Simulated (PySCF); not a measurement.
# C5H8O2: calculation and literature

Atom-mapped SMILES (the numbers label the heavy atoms): `[CH2:1]=[CH:2][C:3](=[O:4])[O:5][CH2:6][CH3:7]`; H(Xn) means a hydrogen on atom n. Ha(C1) is cis to C3; Hb(C1) is trans to C3.

All values are calculated (PySCF 2.14.0 with density-fitted response routines): shieldings: GIAO PBE0/pcSseg-1, PBE0-D3(BJ)/def2-SVP structure. Rapidly exchanging positions averaged, gas phase, non-relativistic Hamiltonian, one conformer.

Reference values: measured (solution, CH3CN, 313 K; J.-C. Zhuo, Molecules 4 (1999) 320).
| atoms | quantity | reference | computed | computed, scaled |
| --- | --- | --- | --- | --- |
| O4 | δ ¹⁷O vs H2O (external) | 338.1 | – | 328.4 |
| O5 | δ ¹⁷O vs H2O (external) | 163.2 | – | 163.0 |

Reference values: estimated from measurements, as parent shift plus tabulated substituent increment (solution, not stated per compound (mostly CDCl3 or CCl4); Pretsch, Buehlmann, Badertscher, Structure Determination of Organic Compounds, 4th ed. (2009)).
```tsv
atoms	quantity	reference	computed	computed, scaled
C1	δ ¹³C	130.3	141.5	136.1
C2	δ ¹³C	129.6	136.1	130.9
```

Computed shifts are σ(ref) − σ with the named reference compound (TMS for H and C) calculated as an isolated molecule at the same level. The measured values may be among those fitted. Shieldings were converted by linear fits to measured shifts (mostly CDCl3, TMS scale, for H and C): ¹⁷O: δ = 263.91 − 0.892σ (rms 13.5 ppm, 141 shifts, 14.3 ppm with the 1 outlier that the fit left out vs liquid water, solution or neat liquid); ¹³C: δ = 177.62 − 0.967σ (rms 1.9 ppm, 903 shifts, 2.3 ppm with the 23 outliers that the fit left out). Occasional misses reach two or three times the rms, and more in compound classes unlike the fitted ones.

How far are the unscaled ¹³C shifts from the references?

## Answers

Mean signed difference +8.85 ppm, mean absolute 8.85 ppm over 2 comparisons; the largest is +11.2 ppm at C1 (β carbon of a C=C–C=O unit).

The PBE0/pcSseg-1 NMR shielding run behind this (15 atoms in its input) took 13 s (wall time) on one thread (processor not recorded).
